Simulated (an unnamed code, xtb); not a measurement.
## Isomers of C3H6B2F2O in order of energy

5 gas-phase structures of C3H6B2F2O, from a drawn sample of its isomers (lower ones may exist). Each was relaxed with GFN2-xTB; where two conformers were screened, the lower at r2SCAN-D4/def2-SVP is listed:

A. `CBO/C=C\B(F)F`, a singlet
B. `CBO/C=C/B(F)F`, a singlet
C. `BOB(F)[C@@H]1C[C@@H]1F`, a singlet
D. `BOB(F)[C@@H]1C[C@H]1F`, a singlet
E. `C=C(BOC)B(F)F`, a singlet

Make a reasoned guess at their ranking by r2SCAN-D4/def2-SVP single-point energy.

Calculated order at r2SCAN-D4/def2-SVP: A (0.0), B (0.0), E (8.0), C (31.7), D (32.2) kcal/mol. Less than 1 kcal/mol parts A and B; C and D, so the order within those pairs means little.

Energies above the lowest of each column, in kcal/mol; the last columns are at B3LYP/def2-SVP geometries and were run for some of them only (a dash: not run or not comparable):

```tsv
structure	GFN2-xTB	HF/STO-3G	r2SCAN-D4/def2-SVP	B3LYP/def2-SVP	CCSD(T)/def2-SVP + ΔMP2/def2-TZVPP
A	5.0	0.1	0.0	0.0	0.0
B	3.5	0.0	0.0	0.7	0.0
E	14.9	6.6	8.0	7.1	4.6
C	0.0	16.5	31.7	–	–
D	0.3	16.4	32.2	–	–
```

CCSD(T)/def2-SVP + ΔMP2/def2-TZVPP puts B lowest of those it was run on, with A within 1 kcal/mol; GFN2-xTB picks C. CCSD(T)/def2-SVP + ΔMP2/def2-TZVPP orders those it was run on as B (0.0), A (0.0), E (4.6) kcal/mol. Less than 1 kcal/mol parts B and A, so the order within that pair means little. Flexible structures stand in one conformer each, not always the lowest. E keeps a small imaginary mode. Frequencies (GFN2-xTB) were run for A, B, E alone. ΔMP2 is the change of the MP2 energy from the smaller to the larger basis.

Over these structures GFN2-xTB departs from r2SCAN-D4/def2-SVP by 17.7 kcal/mol on average once a common shift is removed. The r2SCAN-D4/def2-SVP energy: about 1.6 s on a shared host (unnamed code).

Hardware for the timed runs behind this: 4 threads of Arm Neoverse V2. The machines were shared with other jobs. The unnamed code was a development build.
